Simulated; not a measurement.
The numbers below are computed, except where a source is named.
Fr3+, configuration [Hg] 6p4. Level of theory: Dirac Kohn-Sham, LDA (Slater exchange, VWN5 correlation), spin-unpolarised, spherical densities, finite nucleus; open shells fill j = l - 1/2 first; Fermi nuclear charge, rms radius 5.6951 fm (a radial shooting solver on a logarithmic mesh with Libxc functionals).

Unscreened Slater integrals over Kohn-Sham orbitals (hartree). Large and small components are both included. Empty in this configuration: 7s1/2.

integral            value
F0(6p3/2,6p3/2)   0.42044
F2(6p3/2,6p3/2)   0.23143
F0(6p3/2,6p1/2)   0.44103
G2(6p3/2,6p1/2)   0.23281
F0(6p3/2,6s1/2)   0.46135
G1(6p3/2,6s1/2)   0.27855
F0(6p3/2,5d5/2)   0.51214
F2(6p3/2,5d5/2)   0.16906
G1(6p3/2,5d5/2)  0.053940
G3(6p3/2,5d5/2)  0.050295
F0(6p3/2,7s1/2)   0.28968
G1(6p3/2,7s1/2)  0.040118
F0(6p1/2,6p1/2)   0.46669
F0(6p1/2,6s1/2)   0.49265
G1(6p1/2,6s1/2)   0.33669
F0(6p1/2,5d5/2)   0.56007
G3(6p1/2,5d5/2)  0.074554
F0(6p1/2,7s1/2)   0.29513
G1(6p1/2,7s1/2)  0.028375
F0(6s1/2,6s1/2)   0.52517
F0(6s1/2,5d5/2)   0.61588
G2(6s1/2,5d5/2)   0.12095
F0(6s1/2,7s1/2)   0.30066
G0(6s1/2,7s1/2)  0.017255
F0(5d5/2,5d5/2)   0.86088
F2(5d5/2,5d5/2)   0.45503
F4(5d5/2,5d5/2)   0.30773
F0(5d5/2,7s1/2)   0.31779
G2(5d5/2,7s1/2)  0.017188
F0(7s1/2,7s1/2)   0.24516

The run behind this took 0.19 s of wall time on one thread (processor not recorded).
